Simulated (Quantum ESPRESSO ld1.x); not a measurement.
Input file for ld1.x (Quantum ESPRESSO 7.5):

```
 &input
    atom='Am',
    iswitch=1,
    rel=1,
    lsd=1,
    dft='SLA-VWN',
    config='[Ar] 3d10 4s2 4p3',
    verbosity='high',
    prefix='ld1',
    max_out_wfc=37,
    file_charge='ld1.rho',
 /
```

Command: `OMP_NUM_THREADS=1 ld1.x < ld1.in > ld1.out`

It prints:

```
     Program LD1 v.7.5 starts

     --------------------------- All-electron run ----------------------------

     scalar relativistic calculation

     atomic number is 95.00
     dft =SLA-VWN   lsd =1 sic =0 latt =0  beta=0.20 tr2=1.0E-14
     Exchange-correlation= SLA-VWN
                           (   1   2   0   0   0   0   0)
     mesh =2145 r(mesh) =  99.29777 a.u. xmin = -8.00 dx = 0.00800
     1 Ry =  13.60569312 eV, c = 137.03599908

     n l     nl                  e(Ry)          e(Ha)          e(eV)
     1 0     1S 1( 1.00)   -9509.242574574   -4754.621287287-129379.8363018
     2 0     2S 1( 1.00)   -2023.806335894   -1011.903167947 -27535.2879465
     2 1     2P 1( 3.00)   -1710.578221586    -855.289110793 -23273.6023458
     3 0     3S 1( 1.00)    -709.300286509    -354.650143255  -9650.5220303
     3 1     3P 1( 3.00)    -622.062493113    -311.031246557  -8463.5913846
     3 2     3D 1( 5.00)    -553.584761274    -276.792380637  -7531.9043795
     4 0     4S 1( 1.00)    -346.382789347    -173.191394673  -4712.7779349
     4 1     4P 1( 3.00)    -313.704128648    -156.852064324  -4268.1621058
     1 0     1S 2( 1.00)   -9508.867453470   -4754.433726735-129374.7325191
     2 0     2S 2( 1.00)   -2023.573994222   -1011.786997111 -27532.1267771
     2 1     2P 2( 3.00)   -1710.272312049    -855.136156025 -23269.4402345
     3 0     3S 2( 1.00)    -708.965929881    -354.482964941  -9645.9728766
     3 1     3P 2( 3.00)    -621.688183675    -310.844091838  -8458.4986453
     3 2     3D 2( 5.00)    -553.246640718    -276.623320359  -7527.3040149
     4 0     4S 2( 1.00)    -345.001886609    -172.500943304  -4693.9897961
     4 1     4P 2( 0.00)    -312.305276262    -156.152638131  -4249.1297495

     final scf error:  9.4E-15 reached in  19 iterations

     Etot =  -54210.913727 Ry,  -27105.456864 Ha, -737577.056089 eV
     Total magnetization:    3.00 Bohr mag.

     Ekin =   65951.206700 Ry,   32975.603350 Ha,  897311.879447 eV
     Encl = -128281.688579 Ry,  -64140.844289 Ha,-1745361.288101 eV
     Eh   =    8786.806225 Ry,    4393.403112 Ha,  119550.589027 eV
     Exc  =    -667.238073 Ry,    -333.619036 Ha,   -9078.236461 eV

     normalization and overlap integrals

     s(1S/1S) =  1.000000  <r> =   0.0130  <r2> =    0.0002  r(max) =   0.0076
     s(1S/2S) = -0.058884
     s(1S/3S) = -0.026057
     s(1S/4S) = -0.014826
     s(2S/2S) =  1.000000  <r> =   0.0545  <r2> =    0.0035  r(max) =   0.0459
     s(2S/3S) = -0.017297
     s(2S/4S) = -0.009306
     s(2P/2P) =  1.000000  <r> =   0.0512  <r2> =    0.0032  r(max) =   0.0397
     s(2P/3P) = -0.012937
     s(2P/4P) = -0.006821
     s(3S/3S) =  1.000000  <r> =   0.1387  <r2> =    0.0220  r(max) =   0.1288
     s(3S/4S) = -0.007038
     s(3P/3P) =  1.000000  <r> =   0.1428  <r2> =    0.0236  r(max) =   0.1319
     s(3P/4P) = -0.005933
     s(3D/3D) =  1.000000  <r> =   0.1293  <r2> =    0.0194  r(max) =   0.1080
     s(4S/4S) =  1.000000  <r> =   0.2745  <r2> =    0.0848  r(max) =   0.2731
     s(4P/4P) =  1.000000  <r> =   0.2875  <r2> =    0.0937  r(max) =   0.2865
     s(1S/1S) =  1.000000  <r> =   0.0130  <r2> =    0.0002  r(max) =   0.0076
     s(1S/2S) = -0.058883
     s(1S/3S) = -0.026059
     s(1S/4S) = -0.014844
     s(2S/2S) =  1.000000  <r> =   0.0545  <r2> =    0.0035  r(max) =   0.0459
     s(2S/3S) = -0.017298
     s(2S/4S) = -0.009316
     s(2P/2P) =  1.000000  <r> =   0.0512  <r2> =    0.0032  r(max) =   0.0397
     s(2P/3P) = -0.012939
     s(2P/4P) = -0.006822
     s(3S/3S) =  1.000000  <r> =   0.1387  <r2> =    0.0220  r(max) =   0.1288
     s(3S/4S) = -0.007046
     s(3P/3P) =  1.000000  <r> =   0.1427  <r2> =    0.0236  r(max) =   0.1319
     s(3P/4P) = -0.005936
     s(3D/3D) =  1.000000  <r> =   0.1293  <r2> =    0.0194  r(max) =   0.1080
     s(4S/4S) =  1.000000  <r> =   0.2744  <r2> =    0.0848  r(max) =   0.2709
     s(4P/4P) =  1.000000  <r> =   0.2875  <r2> =    0.0937  r(max) =   0.2865

     ------------------------ End of All-electron run ------------------------
```

Run on one thread of a shared host, so times are rough (Intel(R) Xeon(R) Processor @ 2.60GHz): 0.72 s of CPU time, 0.77 s wall, 19 iterations on 2145 mesh points.
